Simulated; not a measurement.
Several starts with the same atoms were relaxed. [MgH3]−. Multiplicity 1 throughout.

Level of theory: r2SCAN/def2-TZVPD, restricted as run.

|  | start | first stationary point | final structure | point group | ΔE (kcal/mol) |
|---|---|---|---|---|---|
| A | trigonal planar | minimum | same bonds, trigonal planar | D3h | 0.0 |
| B | pyramidal, angles summing to 284° | minimum | same bonds, trigonal planar | D3h | 0.0 |
| C | T-shaped | minimum | same bonds, trigonal planar | D3h | 0.0 |

ΔE is the electronic energy of the final structure above the lowest one found. Bonds are judged by distance (1.2 times the sum of covalent radii, 1.32 for bridging hydrogen, 1.5 where pieces are held stiffly; atoms across a flat four-ring of two O, N, S or halogen bridges, and doubly bridged s-block atoms, are not joined). A few starts can't show that the lowest structure is among them.
